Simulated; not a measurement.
Molecular dynamics of ClH3O3Si

The input (input.yaml):

```yaml
crystal:
  periodic: [false, false, false]
  atoms:
    - { symbol: Si, position_ang: [-0.10546, 0.268201, -0.124534] }
    - { symbol: Cl, position_ang: [0.042488, 0.17523, 2.128451] }
    - { symbol: O, position_ang: [1.463146, 0.379425, -1.015532] }
    - { symbol: H, position_ang: [1.802691, 0.945588, -0.206119] }
    - { symbol: O, position_ang: [-1.348085, 1.192383, -0.907441] }
    - { symbol: H, position_ang: [-1.871262, 0.719989, -1.656506] }
    - { symbol: O, position_ang: [-0.464299, -1.312354, -0.689052] }
    - { symbol: H, position_ang: [-0.570933, -2.007818, 0.181794] }
basis:
  gaussian: { orbitals: STO-3G }
hamiltonian:
  xc: pbe
md:
  timestep: 0.5
  n_steps: 166
  ensemble: nvt_langevin
  temperature: 3000.0
  initial_velocities: maxwell_boltzmann
  seed: 301265
  friction: 0.01
```

Run as:

```bash
$ dft run input.yaml --threads 1 --pin off --max-ram 2048MiB --backend cpu --events-out ev --progress --plain --runs-dir out
```

It goes on from the last frame of an earlier run, with new velocities.

Output, in part (one step line in 6, the closing report, with atoms numbered from 0):

```
md step     0: t =     0.00 fs  T =  2625.0 K  F+E_penalty+E_count = -26261.49883763 eV  E_kin = 2.714460 eV  (25 SCF iters)
md step     6: t =     3.00 fs  T =  1268.0 K  F+E_penalty+E_count = -26259.88167713 eV  E_kin = 1.311224 eV  (29 SCF iters)
md step    12: t =     6.00 fs  T =  2863.2 K  F+E_penalty+E_count = -26261.62290812 eV  E_kin = 2.960740 eV  (28 SCF iters)
md step    18: t =     9.00 fs  T =  2980.0 K  F+E_penalty+E_count = -26261.66087897 eV  E_kin = 3.081593 eV  (28 SCF iters)
md step    24: t =    12.00 fs  T =  1650.1 K  F+E_penalty+E_count = -26259.85410580 eV  E_kin = 1.706346 eV  (30 SCF iters)
md step    30: t =    15.00 fs  T =  2766.9 K  F+E_penalty+E_count = -26260.80708362 eV  E_kin = 2.861236 eV  (29 SCF iters)
md step    36: t =    18.00 fs  T =  1514.0 K  F+E_penalty+E_count = -26259.64430005 eV  E_kin = 1.565591 eV  (28 SCF iters)
md step    42: t =    21.00 fs  T =  2581.2 K  F+E_penalty+E_count = -26260.79592465 eV  E_kin = 2.669132 eV  (29 SCF iters)
md step    48: t =    24.00 fs  T =  3306.7 K  F+E_penalty+E_count = -26261.02958827 eV  E_kin = 3.419367 eV  (29 SCF iters)
md step    54: t =    27.00 fs  T =  3410.2 K  F+E_penalty+E_count = -26261.45924505 eV  E_kin = 3.526464 eV  (27 SCF iters)
md step    60: t =    30.00 fs  T =  3270.8 K  F+E_penalty+E_count = -26261.26999511 eV  E_kin = 3.382309 eV  (29 SCF iters)
md step    66: t =    33.00 fs  T =  1523.4 K  F+E_penalty+E_count = -26259.72112144 eV  E_kin = 1.575273 eV  (29 SCF iters)
md step    72: t =    36.00 fs  T =  3072.8 K  F+E_penalty+E_count = -26261.22674565 eV  E_kin = 3.177563 eV  (26 SCF iters)
md step    78: t =    39.00 fs  T =  3307.0 K  F+E_penalty+E_count = -26261.65853585 eV  E_kin = 3.419707 eV  (25 SCF iters)
md step    84: t =    42.00 fs  T =  1588.0 K  F+E_penalty+E_count = -26260.16558360 eV  E_kin = 1.642132 eV  (28 SCF iters)
md step    90: t =    45.00 fs  T =  3492.4 K  F+E_penalty+E_count = -26261.73817102 eV  E_kin = 3.611467 eV  (29 SCF iters)
md step    96: t =    48.00 fs  T =  2508.5 K  F+E_penalty+E_count = -26260.82624078 eV  E_kin = 2.594007 eV  (27 SCF iters)
md step   102: t =    51.00 fs  T =  1974.7 K  F+E_penalty+E_count = -26260.28123521 eV  E_kin = 2.041981 eV  (29 SCF iters)
md step   108: t =    54.00 fs  T =  3085.6 K  F+E_penalty+E_count = -26261.43444324 eV  E_kin = 3.190796 eV  (29 SCF iters)
md step   114: t =    57.00 fs  T =  2114.2 K  F+E_penalty+E_count = -26260.59724281 eV  E_kin = 2.186226 eV  (29 SCF iters)
md step   120: t =    60.00 fs  T =  1601.2 K  F+E_penalty+E_count = -26260.38648565 eV  E_kin = 1.655797 eV  (29 SCF iters)
md step   126: t =    63.00 fs  T =  1457.2 K  F+E_penalty+E_count = -26260.26347460 eV  E_kin = 1.506877 eV  (28 SCF iters)
md step   132: t =    66.00 fs  T =  2252.8 K  F+E_penalty+E_count = -26261.25145394 eV  E_kin = 2.329585 eV  (29 SCF iters)
md step   138: t =    69.00 fs  T =  2578.8 K  F+E_penalty+E_count = -26261.58876749 eV  E_kin = 2.666736 eV  (28 SCF iters)
md step   144: t =    72.00 fs  T =  1386.0 K  F+E_penalty+E_count = -26260.50698778 eV  E_kin = 1.433265 eV  (29 SCF iters)
md step   150: t =    75.00 fs  T =  2090.2 K  F+E_penalty+E_count = -26261.26475429 eV  E_kin = 2.161450 eV  (28 SCF iters)
md step   156: t =    78.00 fs  T =  2377.1 K  F+E_penalty+E_count = -26261.28971878 eV  E_kin = 2.458066 eV  (28 SCF iters)
md step   162: t =    81.00 fs  T =  2428.9 K  F+E_penalty+E_count = -26261.25276790 eV  E_kin = 2.511636 eV  (29 SCF iters)
md step   166: t =    83.00 fs  T =  2557.5 K  F+E_penalty+E_count = -26261.22258375 eV  E_kin = 2.644630 eV  (25 SCF iters)
Total energy: -26261.22260440 eV, -965.0821302159 hartree
Atom 0 at    -0.233760     0.363533    -0.107803 Å, force     5.484104    -1.266811     0.393043 eV/Å
Atom 1 at     0.501754     0.018922     1.998170 Å, force    -0.563724     0.391491    -1.013547 eV/Å
Atom 2 at     1.496026     0.237818    -0.970714 Å, force    -3.286084     4.216540    -1.949326 eV/Å
Atom 3 at     1.363149     1.264736    -1.742270 Å, force     0.415781    -4.205796     3.219485 eV/Å
Atom 4 at    -0.833593     1.896267    -0.445706 Å, force    -0.582927     1.202835     0.201817 eV/Å
Atom 5 at    -0.173399     2.545660     0.054165 Å, force    -0.542943    -0.759584    -0.395673 eV/Å
Atom 6 at    -1.230084    -0.953803    -0.406765 Å, force    -2.555408     2.161683    -0.878367 eV/Å
Atom 7 at    -0.711657    -1.778541    -0.285430 Å, force     1.631202    -1.740358     0.422568 eV/Å
Dipole moment:    -0.161967     0.193691    -0.536818 e Å
```

The run went to its last step. The mean temperature of the second half is 25 % below the set value. A run of 0.083 ps of so small a system gives no equilibrium averages. Limits of this set-up: minimal basis.

No bond is clearly made or broken; grazing contacts change: O3–H4 1.04 → 1.29 Å. It ends as ClH2O3Si + H. Pairs count as bonded within 1.25 times the sum of covalent radii (0.12 Å more for H–H).

Last frame:

```xyz
8
Properties=species:S:1:pos:R:3
Si -0.234 0.363 -0.108
Cl 0.502 0.019 1.998
O 1.496 0.238 -0.971
H 1.363 1.265 -1.742
O -0.834 1.896 -0.446
H -0.173 2.546 0.054
O -1.230 -0.954 -0.407
H -0.712 -1.778 -0.285
```

Run time: 5 min on 1 thread of Arm Neoverse V1, with other jobs on the host, peak memory 0.087 GiB.
